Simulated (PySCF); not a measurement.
C2H6F2Si. Atoms are numbered in the order given.

```xyz
11

C     -1.9741     0.4937     0.5270
C     -0.8062     0.0977    -0.3611
F     -0.4384     1.1923    -1.1528
Si     0.7223    -0.4182     0.6262
F      1.8689    -0.9703    -0.3897
H     -2.3280    -0.3712     1.1104
H     -2.8101     0.8633    -0.0865
H     -1.6867     1.2937     1.2283
H     -1.1124    -0.7152    -1.0453
H      1.2619     0.7599     1.3523
H      0.3704    -1.5216     1.5613
```
Charge 0, spin multiplicity 1.

Geometry optimised at ωB97X-D3(BJ)/def2-SVP. The structure was generated by enumeration; whether it is a known compound was not checked. The values are those of a single conformer.

These are B3LYP/def2-TZVP (PySCF) values and carry that method's errors.

ESP charges are fitted to the potential on shells at 1.4 to 2.0 van der Waals radii. Atomic charges (e):

```csv
atom,IAO,ESP fit,Löwdin,Mulliken,meta-Löwdin
C1,-0.42,[?],-0.31,-0.35,-0.33
C2,-0.10,[?],-0.46,0.06,-0.03
F3,-0.34,[?],0.08,-0.25,-0.33
Si4,1.13,0.46,0.27,0.56,0.97
F5,-0.54,-0.27,-0.02,-0.34,-0.51
H6,0.15,0.13,0.13,0.12,0.12
H7,0.15,0.17,0.13,0.13,0.12
H8,0.14,0.15,0.13,0.12,0.11
H9,0.14,0.06,0.14,0.08,0.11
H10,-0.15,[?],-0.04,-0.06,-0.11
H11,-0.16,[?],-0.04,-0.07,-0.12
```

Problem. Some entries are withheld; supply them. (An estimate is asked for; the answer gives what the named calculation found.)

Solution. 
- C1, ESP fit: -0.52
- C2, ESP fit: 0.24
- F3, ESP fit: -0.25
- H10, ESP fit: -0.06
- H11, ESP fit: -0.09

Computed Mayer and Wiberg (Löwdin basis) orders of the bonds:
| bond | Mayer | Wiberg |
|---|---|---|
| C1–C2 | 0.95 | 1.31 |
| C2–F3 | 0.94 | 1.58 |
| C2–Si4 | 0.96 | 1.07 |
| Si4–F5 | 1.05 | 1.69 |
| C1–H6 | 0.96 | 0.89 |
| C1–H7 | 0.96 | 0.90 |
| C1–H8 | 0.97 | 0.90 |
| C2–H9 | 0.94 | 0.84 |
| Si4–H10 | 0.94 | 0.93 |
| Si4–H11 | 0.92 | 0.93 |
